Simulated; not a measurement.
All-electron atom: Zr IV in [Kr] 4d0.5 5s0.5 (fractional occupations, a model configuration). Method: scalar-relativistic Kohn-Sham, exchange-only r2SCAN, spin-polarised, spherical densities, finite nucleus; open shells are filled with parallel spins first (spin-orbit coupling, left out, can overturn this in heavy ions); meta-GGA in the generalised Kohn-Sham scheme; Fermi nuclear charge, rms radius 4.2694 fm; computed with a radial shooting solver on a logarithmic mesh with Libxc functionals.

X-ray form factor f0, the Fourier transform of the density (f0(0) = 37):

sin(theta)/lambda (1/angstrom)  f0 (electrons)
0.05                                    36.516
0.1                                     35.198
0.15                                    33.355
0.2                                     31.281
0.25                                    29.180
0.3                                     27.173
0.4                                     23.670
0.5                                     20.904
0.6                                     18.672
0.8                                     14.974
1                                       11.878
1.25                                     9.012
1.5                                      7.241
2                                        5.553

Run time: the run behind this took 0.22 s of wall time on one thread (processor not recorded).
